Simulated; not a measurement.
Reactions of C$_{2}$H$_{6}$BFS, SMILES `FCCBS`.

Computed with an electronic-structure code on PBE0-D4/def2-TZVP structures; ΔE is electronic, products minus reactants. CBS: MP2 limit from def2 TZ/QZ plus the TZ coupled-cluster correction, frozen cores. This one scheme is used for every species. Functionals use def2-TZVPP. Each species was taken in one conformer, which may not be the lowest. Close contacts that the SMILES don't draw, and that count in the energies: S···B 2.15 Å in `BCC(F)S`.

| reaction | MP2/CBS(def2) (kJ/mol) | r2SCAN-D4 (kJ/mol) | HF/CBS(def2) (kJ/mol) | CCSD(T)/CBS(def2) (kJ/mol) |
| --- | --- | --- | --- | --- |
| `FCCBS` → `BCSCF` | 153 | 156 | 150 | 154 |
| `FCCBS` → `CBSCF` | 7 | 5 | 15 | 10 |
| `FCCBS` → `BCC(F)S` | 127 | 125 | 174 | 132 |
| `FCCBS` + `C[O][AlH][Cl]` → `C[O][AlH][BH]S` + `FCCCl` | 269 | 261 | 272 | 258 |
| `FCCBS` + CH₃SH → `FCCCS` + `BS` | 34 | 39 | 37 | 34 |
| `FCCBS` + `BO` → `BOCBS` + fluoromethane | 67 | 60 | 57 | 63 |
| `FCCBS` + CH₃OH → `COBS` + `CCF` | -126 | -129 | -140 | -125 |
| `FCCBS` + `[SiH3]S` → `SBS` + `FCC[SiH3]` | -11 | -13 | -1 | -9 |
| `FCCBS` + `OC(F)[SiH3]` → `FCOC(F)[SiH3]` + `CBS` | 9 | 0 | -3 | 6 |

Largest T1 diagnostic: 0.015, for `BOCBS`.

Wall-clock times of runs on species here: CCSD(T)/def2-TZVPP single point (22 runs), 1.4 s to 9.1 min each. They ran on 2 to 4 threads of various AMD EPYC, Arm Neoverse and Intel Xeon processors (where recorded), plus one NVIDIA H100 GPU for one of the runs. Some shared hosts and GPUs; development build.
